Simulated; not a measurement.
Values are calculated unless marked as measured or tabulated.
The nuclear charge of the americium ion Am2+ is varied continuously with 93 electrons held in [Rn] 5f7. Level of theory: scalar-relativistic Kohn-Sham, r2SCAN, spin-polarised, spherical densities, finite nucleus; open shells are filled with parallel spins first (spin-orbit coupling, left out, can overturn this in heavy ions); meta-GGA in the generalised Kohn-Sham scheme; Fermi nuclear charge, rms radius 5.9048 fm (a radial shooting solver on a logarithmic mesh with Libxc functionals). By the Hellmann-Feynman theorem dE/dZ = E(electron-nucleus)/Z, the electronic potential at the nucleus (averaged over a nucleus of fixed radius). The scalar-relativistic energy here is not variational (the density holds large components alone), so the two differ by a part that grows with Z.

Z      E (hartree)  E(electron-nucleus)/Z (hartree)  HOMO  e(HOMO) (eV)  <r> HOMO (bohr)
94     -29552.5424                         -798.488    5f        -5.189            1.493
94.25  -29755.3217                         -802.138    5f        -7.878            1.427
94.5   -29959.0437                         -805.793    5f       -10.849            1.375
94.75  -30163.7102                         -809.453    5f       -14.045            1.332
95     -30369.3233                         -813.122    5f       -17.432            1.294
95.25  -30575.8855                         -816.800    5f       -20.990            1.261
95.5   -30783.3995                         -820.488    5f       -24.703            1.232
95.75  -30991.8681                         -824.186    5f       -28.561            1.205
96     -31201.2943                         -827.896    5f       -32.556            1.180

The central difference of E at Z = 95 is -824.351 hartree, to compare with the third column; the second derivative is -15.2 hartree.

Time and hardware: 9 timed runs behind this needed 0.28 to 0.36 s of wall time each (median 0.31 s), on one thread (processor not recorded).
